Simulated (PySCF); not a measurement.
Members of one series of related molecules.

All values: B3LYP/def2-SVPD (PySCF) at GFN2-xTB geometries, gas phase, one conformer each. Core orbitals are frozen in the response; Δα² is half the sum of the squared differences of the principal polarisabilities.

(1) Rank by HOMO–LUMO gap, highest first.
A. `CC(=O)c1ccnnn1`
B. `Cc1cc(C=O)nnn1`
C. `Cc1cc(C)nnn1`
D. `Cc1cc(C#N)nnn1`

(2) Rank by polarisability anisotropy Δα, highest first.
A. `[CH3:1][C:2](=[O:3])[c:4]1[cH:5][cH:6][n:7][n:8][n:9]1` with C1–C2–C4–C5 180°
B. `C#Cc1ccnnn1`
C. 4-methyl-1,2,3-triazine, `Cc1ccnnn1`
D. `Cc1cc(C#N)nnn1`
E. `[CH3:1][O:2][c:3]1[cH:4][c:5]([CH3:6])[n:7][n:8][n:9]1` with C1–O2–C3–C4 180°
F. `N#CC1=NN=NC=C1`

(3) Rank by dipole moment, lowest first.
A. `[CH3:1][O:2][c:3]1[cH:4][c:5]([CH3:6])[n:7][n:8][n:9]1` with C1–O2–C3–C4 180°
B. `[CH2:1]=[CH:2][c:3]1[cH:4][c:5]([CH3:6])[n:7][n:8][n:9]1` with C1–C2–C3–C4 180°
C. `n1nnc(C#N)cc1`
D. `[CH3:1][C:2](=[O:3])[c:4]1[cH:5][cH:6][n:7][n:8][n:9]1` with C1–C2–C4–C5 180°
E. 4,6-dimethyl-1,2,3-triazine (`Cc1cc(C)nnn1`)
F. `[CH3:1][c:2]1[cH:3][c:4]([CH:5]=[O:6])[n:7][n:8][n:9]1` with C3–C4–C5–O6 0°

Answers

(1) C (4.57 eV), D (4.15 eV), A (3.96 eV), B (3.75 eV).

(2) B (9.84 Å³), D (8.67 Å³), E (7.99 Å³), F (7.64 Å³), A (7.05 Å³), C (5.28 Å³).

(3) D (1.93 D), F (3.31 D), A (4.05 D), C (4.72 D), B (5.04 D), E (5.38 D).

All values together:

| SMILES | change | formula | μ (D) | HOMO (eV) | LUMO (eV) | α (Å³) | Δα (Å³) | electrons | α per electron (Å³) |
| --- | --- | --- | --- | --- | --- | --- | --- | --- | --- |
| Cc1ccnnn1 | parent | C4H5N3 | 5.28 | -6.66 | -2.05 | 9.61 | 5.28 | 50 | 0.192 |
| Cc1cc(C)nnn1 | H replaced by CH3 | C5H7N3 | 5.38 | -6.51 | -1.94 | 11.63 | 6.41 | 58 | 0.201 |
| C=Cc1cc(C)nnn1 | H replaced by vinyl | C6H7N3 | 5.04 | -6.50 | -2.26 | 14.09 | 11.06 | 64 | 0.220 |
| CC(=O)c1ccnnn1 | CH3 replaced by COCH3 | C5H5N3O | 1.93 | -7.11 | -3.15 | 11.70 | 7.05 | 64 | 0.183 |
| COc1ccnnn1 | CH3 replaced by OCH3 | C4H5N3O | 4.13 | -6.67 | -2.02 | 10.49 | 6.48 | 58 | 0.181 |
| Cc1cc(C#N)nnn1 | H replaced by CN | C5H4N4 | 5.51 | -7.30 | -3.15 | 12.23 | 8.67 | 62 | 0.197 |
| N#Cc1ccnnn1 | CH3 replaced by CN | C4H2N4 | 4.72 | -7.49 | -3.36 | 10.17 | 7.64 | 54 | 0.188 |
| Cc1cc(C=O)nnn1 | H replaced by CHO | C5H5N3O | 3.31 | -7.06 | -3.31 | 12.02 | 7.55 | 64 | 0.188 |
| COc1cc(C)nnn1 | H replaced by OCH3 | C5H7N3O | 4.05 | -6.54 | -1.90 | 12.55 | 7.99 | 66 | 0.190 |
| C#Cc1ccnnn1 | CH3 replaced by ethynyl | C5H3N3 | 5.14 | -6.88 | -2.66 | 11.51 | 9.84 | 54 | 0.213 |

Conformers: `[CH2:1]=[CH:2][c:3]1[cH:4][c:5]([CH3:6])[n:7][n:8][n:9]1` with C1–C2–C3–C4 180°; `[CH3:1][C:2](=[O:3])[c:4]1[cH:5][cH:6][n:7][n:8][n:9]1` with C1–C2–C4–C5 180°; `[CH3:1][O:2][c:3]1[cH:4][cH:5][n:6][n:7][n:8]1` with C1–O2–C3–C4 180°; `[CH3:1][c:2]1[cH:3][c:4]([CH:5]=[O:6])[n:7][n:8][n:9]1` with C3–C4–C5–O6 0°; `[CH3:1][O:2][c:3]1[cH:4][c:5]([CH3:6])[n:7][n:8][n:9]1` with C1–O2–C3–C4 180°.

Problem. Give the shifts from the parent, `Cc1ccnnn1`.

Solution. 
| SMILES | change in μ (D) | change in HOMO (eV) | change in LUMO (eV) | change in mean α (Å³) |
| --- | --- | --- | --- | --- |
| Cc1cc(C)nnn1 | +0.10 | +0.15 | +0.11 | +2.02 |
| C=Cc1cc(C)nnn1 | -0.24 | +0.16 | -0.21 | +4.48 |
| CC(=O)c1ccnnn1 | -3.35 | -0.45 | -1.10 | +2.09 |
| COc1ccnnn1 | -1.15 | -0.01 | +0.03 | +0.88 |
| Cc1cc(C#N)nnn1 | +0.23 | -0.64 | -1.10 | +2.62 |
| N#Cc1ccnnn1 | -0.56 | -0.83 | -1.31 | +0.56 |
| Cc1cc(C=O)nnn1 | -1.97 | -0.40 | -1.26 | +2.41 |
| COc1cc(C)nnn1 | -1.23 | +0.12 | +0.15 | +2.94 |
| C#Cc1ccnnn1 | -0.14 | -0.22 | -0.61 | +1.90 |

Problem. How closely does the mean polarisability follow the number of electrons in this set?

Solution. The correlation coefficient is 0.80; α per electron runs from 0.181 to 0.220 Å³.

Run times: 10 timed runs behind this (TDDFT B3LYP/def2-SVPD; inputs of 10 to 16 atoms) took 22 s to 1.9 min of wall time each (median 40 s), on one thread of Arm Neoverse V1 or Arm Neoverse V2 (where recorded). Some hosts were shared with other jobs.
